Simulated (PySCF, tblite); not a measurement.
Isomers of [C8H10]+ (charge +1 and doublet state), one GFN2-xTB conformer each. Single-point energies are computed at B3LYP/pcH-1 (PySCF, gas phase, no added dispersion term), electronic only. GFN2-xTB treats the open shell by occupation alone, and not every SCF solution was tested for stability.

Question: Rank them by B3LYP/pcH-1 energy, lowest first (kJ/mol).
A. `[CH3:1][CH2:2][C+:3]1[CH:4][CH:5]=[CH:6][CH:7]=[CH:8]1` (charge +1 and doublet state) with C1–C2–C3–C4 -5°
B. `[CH2:1]=[CH:2][CH2:3][C:4]#[C:5][CH2:6][CH:7][CH2+:8]` (charge +1 and doublet state) with C1–C2–C3–C4 -175°, C5–C6–C7–C8 -171°, C6–C7–C8–H 0° and 180°
C. `[CH2:1]=[C:2]([CH3:3])[C:4]1=[CH:5][C@@H:6]1[CH:7][CH2+:8]` (charge +1 and doublet state) with C1–C2–C4–C5 168°, C5–C6–C7–C8 158°, C6–C7–C8–H -3° and 176°
D. `[CH2:1]=[C:2]1[CH2:3][CH:4]=[CH:5][C:6]([CH2+:7])[CH2:8]1` (charge +1 and doublet state) with C5–C6–C7–H 173° and -8°, C1–C2–C3–C4 147°, C2–C3–C4–C5 1°, C4–C5–C6–C7 -169°, C5–C6–C8–C2 -42°
E. `[CH2+:1][CH:2][C@@:3]12[CH:4]=[CH:5][CH2:6][C@@H:7]1[CH2:8]2` (charge +1 and doublet state) with H–C1–C2–C3 -177° and 3°, C1–C2–C3–C4 3°

Answer: A (0.0), D (96.9), E (142.6), C (287.5), B (306.0).

Neighbours under 21 kJ/mol apart (C=C(C)C1=C[C@@H]1[CH][CH2+] and C=CCC#CC[CH][CH2+]) can change places with a better method, another conformer or zero-point energy. GFN2-xTB itself gives, in the same order: 0.0, 87.5, 94.5, 286.4, 268.3. Both levels put the same isomer lowest; measured from each level's own lowest isomer, the values differ by up to 48.1 kJ/mol ([CH2+][CH][C@@]12C=CC[C@@H]1C2: 94.5 against 142.6).

Question: What happens when harmonic zero-point energies from GFN2-xTB frequencies are added?

Answer: 
```
                        SMILES  ZPE (kJ/mol)  electronic (kJ/mol)  with ZPE (kJ/mol)
            CC[C+]1[CH]C=CC=C1         389.5                  0.0                0.0
         C=C1CC=C[C]([CH2+])C1         388.2                 96.9               95.6
[CH2+][CH][C@@]12C=CC[C@@H]1C2         391.0                142.6              144.1
   C=C(C)C1=C[C@@H]1[CH][CH2+]         378.3                287.5              276.4
            C=CCC#CC[CH][CH2+]         375.1                306.0              291.5
```

The zero-point energies span 15.9 kJ/mol. The order is unchanged.

Wall-clock times with 18 atoms in the input: PySCF (5 runs), 70 s to 2.7 min each. They ran on one thread of Arm Neoverse N1 or Arm Neoverse V2. Each time covers all that its run computed. The hosts were shared, so the times are rough.
